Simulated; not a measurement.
Species: Po II. Configuration: [Hg] 6p3 (the NIST ground configuration).

Method: scalar-relativistic Kohn-Sham, PBE, spin-polarised, spherical densities, point nucleus; open shells are filled with parallel spins first (spin-orbit coupling, left out, can overturn this in heavy ions); computed with a radial shooting solver on a logarithmic mesh with Libxc functionals.

Energy parts (hartree):
part                       energy
total                 -22192.4351
kinetic                25276.1915
electron-nucleus      -55528.9659
Hartree                 8462.9497
exchange-correlation    -402.6104

Orbitals (lengths in bohr, moments of r in powers of bohr; r(max) is where P^2 peaks; r(90%) holds 90 % of the orbital's charge):
orbital  occ.  eigenvalue (hartree)    r(max)       <r^4>      <r>  r(90%)
1s up       1             -3428.676  0.009470   3.128e-07  0.01553  0.0285
1s down     1             -3428.675  0.009470   3.128e-07  0.01553  0.0285
2s up       1             -619.0568   0.05522  0.00004470  0.06536   0.102
2s down     1             -619.0561   0.05522  0.00004470  0.06536   0.102
2p up       3             -527.9264   0.04622  0.00003777  0.05968  0.0974
2p down     3             -527.9251   0.04622  0.00003777  0.05968  0.0974
3s up       1             -150.4798    0.1558    0.001597   0.1687   0.247
3s down     1             -150.4788    0.1558    0.001597   0.1687   0.247
3p up       3             -124.5453    0.1565    0.001805   0.1711   0.256
3p down     3             -124.5440    0.1565    0.001805   0.1711   0.256
3d up       5             -98.94956    0.1275    0.001386   0.1551   0.240
3d down     5             -98.94847    0.1275    0.001386   0.1551   0.240
4s up       1             -35.23579    0.3495     0.03428   0.3700   0.530
4s down     1             -35.23398    0.3495     0.03427   0.3700   0.530
4p up       3             -26.74326    0.3697     0.04633   0.3954   0.572
4p down     3             -26.74132    0.3697     0.04632   0.3954   0.572
4d up       5             -17.17516    0.3748     0.06128   0.4143   0.616
4d down     5             -17.17297    0.3749     0.06126   0.4143   0.615
4f up       7              -6.67236    0.3346     0.09148   0.4290   0.677
4f down     7              -6.66986    0.3346     0.09142   0.4290   0.677
5s up       1              -6.62845    0.7528      0.7672   0.8092    1.15
5s down     1              -6.62313    0.7529      0.7663   0.8092    1.15
5p up       3              -4.21315    0.8394       1.343   0.9211    1.32
5p down     3              -4.20783    0.8396       1.333   0.9203    1.32
5d up       5              -1.53492    0.9977       4.223    1.177    1.76
5d down     5              -1.52071    0.9966       4.001    1.167    1.74
6s up       1              -0.94338     1.788       31.58    2.025    2.92
6s down     1              -0.87559     1.762       30.70    2.003    2.90
6p up       3              -0.50611     2.242       91.27    2.604    3.81
6p down     0              -0.42812     2.224       98.33    2.631    3.89

The highest occupied level is 6p up at -13.772 eV. The density falls to 0.001 e/bohr^3 at r = 4.33 bohr.

Cost: the run behind this took 0.32 s of wall time on one thread of Arm Neoverse V2. The host was shared, so the time is rough.
